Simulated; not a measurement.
Compare A (`B[Si](C)(C)F`) with its isomer B (`B[SiH](F)CC`).

Computed with an electronic-structure code on PBE0-D4/def2-TZVP structures; ΔE is electronic, products minus reactants. CCSD(T)/CBS adds triple-zeta CCSD(T) − MP2 to the extrapolated MP2 energy (def2 sets, frozen cores). DFT in def2-TZVPP. B3LYP here is the variant with VWN-RPA as its local correlation; programs differ in this. Each species was taken in one conformer, which may not be the lowest.

(1) Which is lower in electronic energy at CCSD(T)/CBS, and by how much? (An estimate is asked.)

(2) Give E(B) − E(A) in kJ/mol with CCSD(T)/def2-TZVPP, PBE0-D4, MP2/def2-TZVPP, B3LYP, CCSD/def2-TZVPP, B2PLYP, PBE-D4. (Best estimate.)

Largest T1 diagnostic: 0.011.

Results:

(1) The calculation gave: A, by 59.2 kJ/mol.

(2) The calculation gave: CCSD(T)/def2-TZVPP 57.9, PBE0-D4 59.5, MP2/def2-TZVPP 60.0, B3LYP 57.7, CCSD/def2-TZVPP 57.3, B2PLYP 58.7, PBE-D4 58.9. None reverses the order clearly.

In def2-TZVPP, CCSD(T) changes the Hartree–Fock value by +4.1 kJ/mol (the triples alone add +0.5 kJ/mol) and MP2 changes it by +6.3 kJ/mol.

Wall times of runs on species here (13 atoms): PBE-D4/def2-TZVPP single point (2 runs), 2.2 to 2.5 s each; CCSD(T)/def2-TZVPP single point (2 runs), 2.7 to 3.1 min each. They ran on 4 threads of Arm Neoverse V2. The hosts were shared with other jobs. The program was a development build.
